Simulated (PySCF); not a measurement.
C₆ coefficients of unlike pairs at PBE0

Calculated with PySCF 2.14 from the dipole response of each species, C₆(A,B) = (3/π) ∫ α_A(iu) α_B(iu) du, in atomic units, from isotropic polarisabilities. For ions this is the dispersion term alone; charge-induced terms of lower order in 1/R come first.

| species | configuration | basis | relativity | α (bohr³) | C₆ (like pair) |
| --- | --- | --- | --- | --- | --- |
| Co²⁺ | [Ar] 3d7 (4F) | aug-cc-pVTZ with one added diffuse shell each of s, p, d, f, g type (9s8p6d4f3g) | none | 3.400 | 9.672 |
| Ir²⁺ | [Xe] 4f14 5d7 (4F) | aug-cc-pVTZ-PP with one added diffuse shell each of s, p, d, f, g type with ECP60MDF (7s7p6d4f3g) | core potential | 10.30 | 66.29 |
| Rn³⁺ | [Xe] 4f14 5d10 6s2 6p3 (4S) | aug-cc-pVQZ-PP with ECP60MDF (7s7p5d3f2g) | core potential | 11.02 | 77.96 |
| F | [He] 2s2 2p5 (2P) | dyall-av3z (15s9p3d2f) | spin-free X2C | 3.479 | 9.340 |

Q: Estimate C₆ for Rn³⁺ with Co²⁺.

A: The integral gives 27.03. The combination rule 2 C_A C_B / (C_A α_B/α_A + C_B α_A/α_B) gives 27.22 and the geometric mean 27.46.

No spin-orbit coupling is included, so Rn³⁺, close to jj coupling, stand for model states.

The other pairs:

| pair | C₆ |
| --- | --- |
| Rn³⁺, Ir²⁺ | 71.83 |
| F, Ir²⁺ | 24.82 |
| F, Co²⁺ | 9.441 |
| F, Rn³⁺ | 26.87 |
| Ir²⁺, Co²⁺ | 25.00 |
